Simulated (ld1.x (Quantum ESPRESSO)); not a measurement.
Plane-wave convergence, PAW potential for protactinium (Pa)

```json
{
 "Element": "protactinium",
 "Generator": "ld1.x (Quantum ESPRESSO) 7.5",
 "Type": "PAW",
 "Functional": "LDA (PZ)",
 "Relativity": "scalar-relativistic",
 "Frozen core": "[Xe] 4f14 5d10",
 "Valence charge": "13",
 "Reference configuration": "5f3 6s2 6p6 6d0 7s2 7p0",
 "Partial waves": "6s (bound): rcut 2.80, rcutus 3.05 bohr; 7s (bound): rcut 2.80, rcutus 3.05 bohr; 6p (bound): rcut 2.45, rcutus 2.90 bohr; 7p (bound, empty): rcut 2.45, rcutus 2.90 bohr; 6d (bound, empty): rcut 3.40, rcutus 4.15 bohr; 6d channel at 0.15 Ry: rcut 3.40, rcutus 4.15 bohr; 5f (bound): rcut 1.70, rcutus 2.00 bohr; 5f channel at 4.6 Ry: rcut 1.70, rcutus 2.00 bohr",
 "Local potential": "all-electron potential smoothed inside 1.80 bohr (lloc = -2)",
 "Core correction": "Bessel-smoothed model core, default radius (core density twice the valence density)",
 "Augmentation charge": "PSQ, inside the norm-conserving radii"
}
```

The pseudo-atom Hamiltonian at the reference potential is diagonalised in spherical Bessel functions j_l(qr) that vanish at 20 bohr, with q² up to the cutoff. All-electron valence levels (Ry): 6s -3.2107, 7s -0.2940, 6p -1.5327, 7p -0.0850, 6d -0.1400, 5f -0.0263.

Q: How do the lowest levels (Ry) of each channel move with the cutoff, and are there ghosts?

A:

```tsv
cutoff (Ry)	s #1	s #2	s #3	p #1	p #2	d #1	d #2	d #3	f #1	f #2	Σ f·Δε (mRy)
8	-3.2104	-0.2862	-0.0004	-1.5299	-0.0765	-0.6250	-0.1399	0.0474	0.0889	0.1930	378.3
15	-3.2107	-0.2938	-0.0016	-1.5326	-0.0848	-0.9841	-0.1400	0.0473	0.0888	0.1917	346.5
21	-3.2107	-0.2940	-0.0016	-1.5326	-0.0849	-1.0031	-0.1400	0.0473	0.0860	0.1341	337.3
35	-3.2107	-0.2940	-0.0016	-1.5327	-0.0849	-1.0045	-0.1400	0.0473	-0.0256	0.0905	2.3
45	-3.2107	-0.2940	-0.0016	-1.5327	-0.0849	-1.0046	-0.1400	0.0473	-0.0259	0.0905	1.4
60	-3.2107	-0.2940	-0.0016	-1.5327	-0.0849	-1.0046	-0.1400	0.0473	-0.0263	0.0905	0.2
400	-3.2107	-0.2940	-0.0016	-1.5327	-0.0849	-1.0047	-0.1400	0.0473	-0.0264	0.0905	0.0
```

Result: ghost state, extra bound levels that the all-electron valence spectrum of the same l lacks: d at -13.7 eV (a true bound ghost makes a file unfit for plane-wave use); 10 mRy is reached at 35 Ry and 1 mRy at 50 Ry.

Test run stopped at test 1 of 9 (negative rho).

The run behind this took 1.8 s (wall time) on one thread (processor not recorded).
